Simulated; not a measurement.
Ta(NEt)F3 (C₂H₅F₃NTa), 12 atoms. Hardware: 4 threads of Arm Neoverse V1 on a shared host.

In the def2 sets Ta takes a core potential; there is no spin–orbit coupling. Correlated methods freeze 6 core orbitals; core or outer-core shells of Ta are correlated, in sets that lack core-valence functions.

How many basis functions does each of these runs have, and roughly what does it cost? PBE-QIDH/def2-TZVP, charge 0 singlet, energy, from earlier orbitals; CCSD(T)/def2-SVP, charge 1 doublet at the geometry of the charge 0 singlet, energy, from earlier orbitals; PBE-D4/def2-SVP, charge 0 singlet, relaxation, 7 steps; r2SCAN-D4/def2-TZVP, charge 0 singlet, energy, from earlier orbitals; PBE-D4/def2-SVP, charge 0 triplet, relaxation, 21 steps; HF/def2-TZVP, charge 0 singlet, energy, from earlier orbitals; PBE-D4/def2-TZVP, charge 0 singlet, energy, from earlier orbitals; PBE-D4/def2-TZVPD, charge 0 singlet, energy, from earlier orbitals; RPA@PBE/def2-TZVP, charge 0 singlet, energy, from earlier orbitals; PBE-D4/def2-SVP, charge 0 singlet, energy, from earlier orbitals; PBE-QIDH/def2-TZVP, charge 0 triplet, energy, from earlier orbitals; HF/def2-TZVP, charge 0 triplet, energy, from earlier orbitals.

Other jobs shared the machine, so times can vary by a factor of up to 3. A dash marks memory too small to be measured apart from the calling script's.

```json
{"run": "PBE-D4/def2-SVP, charge 0 singlet, energy, from earlier orbitals", "functions": "141", "fitting or Cholesky vectors": "1526", "wall time": "1.9 s", "peak host memory (GiB)": "–"}
{"run": "HF/def2-TZVP, charge 0 singlet, energy, from earlier orbitals", "functions": "256", "fitting or Cholesky vectors": "1993", "wall time": "2.8 s", "peak host memory (GiB)": "0.77"}
{"run": "PBE-D4/def2-TZVP, charge 0 singlet, energy, from earlier orbitals", "functions": "256", "fitting or Cholesky vectors": "1540", "wall time": "2.9 s", "peak host memory (GiB)": "–"}
{"run": "PBE-D4/def2-TZVPD, charge 0 singlet, energy, from earlier orbitals", "functions": "319", "fitting or Cholesky vectors": "1739", "wall time": "4.9 s", "peak host memory (GiB)": "–"}
{"run": "r2SCAN-D4/def2-TZVP, charge 0 singlet, energy, from earlier orbitals", "functions": "256", "fitting or Cholesky vectors": "1540", "wall time": "6.5 s", "peak host memory (GiB)": "–"}
{"run": "PBE-QIDH/def2-TZVP, charge 0 singlet, energy, from earlier orbitals", "functions": "256", "fitting or Cholesky vectors": "1838", "wall time": "9 s", "peak host memory (GiB)": "0.72"}
{"run": "RPA@PBE/def2-TZVP, charge 0 singlet, energy, from earlier orbitals", "functions": "256", "fitting or Cholesky vectors": "1838", "wall time": "9.5 s", "peak host memory (GiB)": "0.79"}
{"run": "PBE-D4/def2-SVP, charge 0 singlet, relaxation, 7 steps", "functions": "141", "fitting or Cholesky vectors": "1526", "wall time": "11 s", "peak host memory (GiB)": "–"}
{"run": "HF/def2-TZVP, charge 0 triplet, energy, from earlier orbitals", "functions": "256", "fitting or Cholesky vectors": "1993", "wall time": "16 s", "peak host memory (GiB)": "1.4"}
{"run": "PBE-QIDH/def2-TZVP, charge 0 triplet, energy, from earlier orbitals", "functions": "256", "fitting or Cholesky vectors": "1840", "wall time": "19 s", "peak host memory (GiB)": "0.98"}
{"run": "PBE-D4/def2-SVP, charge 0 triplet, relaxation, 21 steps", "functions": "141", "fitting or Cholesky vectors": "1526", "wall time": "60 s", "peak host memory (GiB)": "–"}
{"run": "CCSD(T)/def2-SVP, charge 1 doublet at the geometry of the charge 0 singlet, energy, from earlier orbitals", "functions": "141", "fitting or Cholesky vectors": "1393", "wall time": "4.6 min", "peak host memory (GiB)": "3.8"}
```
